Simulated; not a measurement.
The gradient vanishes at this geometry of CH5, reached from a start meant as CH5, here in pieces CH3 + H2.

```xyz
6

C      1.2771     0.0000     0.0007
H      2.3581    -0.0001     0.0009
H      0.7363     0.9359     0.0007
H     -2.5537     0.3712    -0.0015
H     -2.5538    -0.3714    -0.0015
H      0.7361    -0.9357     0.0007
```
Charge 0, spin multiplicity 2.

Task: Minimum or saddle, according to frozen-core CCSD(T)/def2-TZVP, unrestricted as run?

Result: Saddle of order 2, 68i, 64i cm⁻¹. Modes (cm⁻¹): 68i, 64i, 43, 43, 48, 499 (the lowest ones). The lowest imaginary mode moves mainly H4, H5. Stepping along it and relaxing lowers the energy by 0.04 kcal/mol: the bonds are kept (pieces CH3 + H2), in a shape that is trigonal planar (that point against this one: another conformation or arrangement), and the point group is then Cs (probably a shallow saddle point (56i cm⁻¹, 14i cm⁻¹; another run reaches a lower structure with the same bonds)). Further pushes lead 0.06 kcal/mol lower still, to a very flat minimum (lowest mode 18 cm⁻¹; its symmetry is not resolved) (complex of CH3 + H2 (closest contact H···H 3.2 Å), [CH3].[H][H]; C1). Another start of this set ends 3.49 kcal/mol lower than the final point (CH4 + H, closest contact H···H 3.82 Å; C3v). At the final point <S²> of the reference = 0.76. Which piece holds the spin is not read from the run. At the end point: Distances between the pieces and their soft modes are only loosely converged.
